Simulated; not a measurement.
Molecule: CsO (charge 0, doublet). 
Coordinates optimised at B3LYP-D3(BJ)/def2-TZVP:
```xyz
2

Cs     0.0000     0.0000    -0.3020
O      0.0000     0.0000     2.0766
```
Charge 0, spin multiplicity 2.

Property: vertical ionisation energy (to the triplet state of charge +1; each state is the SCF solution reached for its spin), in eV. Cores are frozen in MP2, double hybrids, RPA and coupled cluster. Open shells: UHF or UKS. Spin-orbit coupling is left out. The frozen core is the preceding noble-gas configuration, with the filled d and f shells of earlier blocks. The outer core of K, Ca and their heavier congeners is not correlated, a term that matters for these elements. In def2 rows, elements after Kr have scalar-relativistic effective core potentials. CBS marks a two-point X^-3 extrapolation of the correlation energy; Hartree-Fock from the larger set.

| level | program | vertical ionisation energy (eV) |
|---|---|---|
| PBE/def2-TZVPD | unnamed code | ? |
| r2SCAN/def2-TZVPD | unnamed code | ? |
| PBE0/def2-TZVPD | unnamed code | ? |
| BHLYP/def2-TZVPD | unnamed code | 7.21 |
| CAM-B3LYP/def2-TZVPD | unnamed code | 7.69 |
| wB97M-V/def2-TZVPD | unnamed code | 7.55 |
| CCSD/def2-SVPD | unnamed code | 7.02 |
| CCSD/def2-QZVPPD | unnamed code | 7.28 |
| CCSD/CBS(def2-TZVPPD,def2-QZVPPD) | unnamed code | 7.34 |

Complete the blanks.


- PBE/def2-TZVPD, vertical ionisation energy (eV): 7.82
- r2SCAN/def2-TZVPD, vertical ionisation energy (eV): 7.61
- PBE0/def2-TZVPD, vertical ionisation energy (eV): 7.50
